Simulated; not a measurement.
Reactions of `OB[SiH2][ZnH]`.

Computed with an electronic-structure code on PBE0-D4/def2-TZVP structures; ΔE is electronic, products minus reactants. CCSD(T)/CBS adds triple-zeta CCSD(T) − MP2 to the extrapolated MP2 energy (def2 sets, frozen cores). This one scheme is used for every species, atoms too. For atomizations the MP2-based limit and the directly extrapolated one differ by several kJ/mol either way, and by 10 to 25 for some Ge, Se and Sn compounds, so smaller differences from it don't rank the levels. DFT in def2-TZVPP. Open shells (•) are unrestricted, without spin–orbit coupling. Spin–orbit coupling would lower the free atoms: a little for B, O, Si. def2 core potentials past Kr. For Te outer-core shells are correlated without core-valence functions, so the limit isn't a true one: a few kJ/mol of doubt a bond, and 10 to 20 or more in all where bonds break to atoms. Scalar relativity is left out up to krypton. One conformer a species, not always the lowest. Close contacts that the SMILES don't draw, and that count in the energies: Te···Zn 3.02 Å in `[ZnH][S][SiH2][TeH]`.

```csv
reaction,r2SCAN-D4 (eV),B2PLYP (eV),PBE0-D4 (eV),CCSD(T)/CBS(def2) (eV)
`OB[SiH2][ZnH]` + `[SiH3]N[SiH3]` → `[SiH3][N]([SiH3])[ZnH]` + `OB[SiH3]`,-0.17,-0.21,-0.07,-0.24
`OB[SiH2][ZnH]` → B• + 5 H• + O• + Si• + Zn (atom),28.08,27.39,27.68,27.70
`OB[SiH2][ZnH]` + `S[SiH2][TeH]` → `[ZnH][S][SiH2][TeH]` + `OB[SiH3]`,-1.02,-0.96,-0.97,-1.10
`OB[SiH2][ZnH]` + H₂ → `OB[SiH3]` + `[ZnH2]`,0.20,0.08,0.20,0.16
`OB[SiH2][ZnH]` + HCl → `Cl[SiH2][ZnH]` + `BO`,-1.02,-1.10,-0.98,-1.07
`OB[SiH2][ZnH]` + `CF` → `FC[SiH2][ZnH]` + `BO`,0.13,0.07,0.15,0.09
`OB[SiH2][ZnH]` + `CN[SiH3]` → `C[N]([SiH3])[ZnH]` + `OB[SiH3]`,0.03,-0.02,0.13,-0.04
```

Largest T1 diagnostic: 0.017, for Zn (atom).

Wall-clock times of runs on species here (2 to 11 atoms): PBE0-D4/def2-TZVPP single point (15 runs), 0.05 to 5.5 s each; r2SCAN-D4/def2-TZVPP single point (15 runs), 0.2 to 7.5 s each; PBE0-D4/def2-TZVP relaxation (15 runs), 0.15 to 63 s each; PBE0-D4/def2-TZVP vibrational analysis (15 runs), 0.15 s to 2.8 min each. They ran on 2 to 4 threads of various AMD EPYC, Arm Neoverse and Intel Xeon processors (where recorded). Some hosts were shared, so the times are rough. The program was a development build.
